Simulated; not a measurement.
The lawrencium ion Lr51+, 52 electrons, occupied as [Kr] 4d10 4f6.

Method: Dirac Kohn-Sham, exchange-only PBE, spin-unpolarised, spherical densities, finite nucleus; open shells fill j = l - 1/2 first; Fermi nuclear charge, rms radius 5.95 fm (estimated from 0.836 A^(1/3) + 0.57 fm); computed with a radial shooting solver on a logarithmic mesh with Libxc functionals.

Energy parts (eV):
| part | energy |
|---|---|
| total | -979356.27 |
| kinetic | 1302203.72 |
| electron-nucleus | -2489485.83 |
| Hartree | 221274.11 |
| exchange | -13348.27 |

Orbitals (lengths in bohr, moments of r in powers of bohr; r(max) is where P^2 peaks; r(90%) holds 90 % of the orbital's charge):
\begin{tabular}{lrrrrrrr}
orbital & occ. & eigenvalue (eV) & <r^2> & r(90%) & r(max) & <1/r> & small-component weight \\ \hline
1s1/2 & 2 & -155649.1 & 0.0001871 & 0.0215 & 0.006496 & 152.6 & 1.67e-01 \\
2s1/2 & 2 & -32318.84 & 0.002698 & 0.0752 & 0.04045 & 39.73 & 4.03e-02 \\
2p1/2 & 2 & -31424.91 & 0.001799 & 0.0643 & 0.02771 & 39.88 & 4.06e-02 \\
2p3/2 & 4 & -24590.16 & 0.002950 & 0.0800 & 0.03819 & 26.02 & 3.25e-02 \\
3s1/2 & 2 & -10156.23 & 0.01744 & 0.182 & 0.1149 & 14.29 & 1.42e-02 \\
3p1/2 & 2 & -9738.022 & 0.01542 & 0.174 & 0.1054 & 14.23 & 1.42e-02 \\
3p3/2 & 4 & -8099.902 & 0.02123 & 0.202 & 0.1257 & 10.55 & 1.18e-02 \\
3d3/2 & 4 & -7450.192 & 0.01568 & 0.180 & 0.09572 & 10.44 & 1.17e-02 \\
3d5/2 & 6 & -7142.067 & 0.01717 & 0.187 & 0.1009 & 9.798 & 1.11e-02 \\
4s1/2 & 2 & -4277.729 & 0.07412 & 0.365 & 0.2498 & 6.394 & 5.82e-03 \\
4p1/2 & 2 & -4082.530 & 0.07205 & 0.363 & 0.2441 & 6.310 & 5.74e-03 \\
4p3/2 & 4 & -3582.568 & 0.09230 & 0.409 & 0.2788 & 5.053 & 4.90e-03 \\
4d3/2 & 4 & -3280.646 & 0.08629 & 0.402 & 0.2632 & 4.913 & 4.70e-03 \\
4d5/2 & 6 & -3188.384 & 0.09178 & 0.413 & 0.2722 & 4.689 & 4.52e-03 \\
4f5/2 & 6 & -2813.021 & 0.07518 & 0.384 & 0.2201 & 4.499 & 4.19e-03 \\
4f7/2 & 0 & -2784.569 & 0.07738 & 0.389 & 0.2238 & 4.416 & 4.12e-03 \\
\end{tabular}

The highest occupied level is 4f5/2 at -2813.0 eV. The density falls to 0.001 e/bohr^3 at r = 0.84 bohr. For comparison, the ionisation energy in NIST's Atomic Spectra Database is 2780 eV (theoretical). In exact Kohn-Sham theory the highest level is minus the ionisation energy, but local and semilocal functionals leave it too shallow, through self-interaction and a potential that decays too fast; potentials with the right tail come closer. The electron density at the nucleus is 1.57e+07 e/bohr^3.

Beside tabulated values, note that spin-unpolarised runs miss the spin-polarisation part of the exchange energy of open shells.

Run time: the calculation behind this took 0.1 s on one thread (processor not recorded).
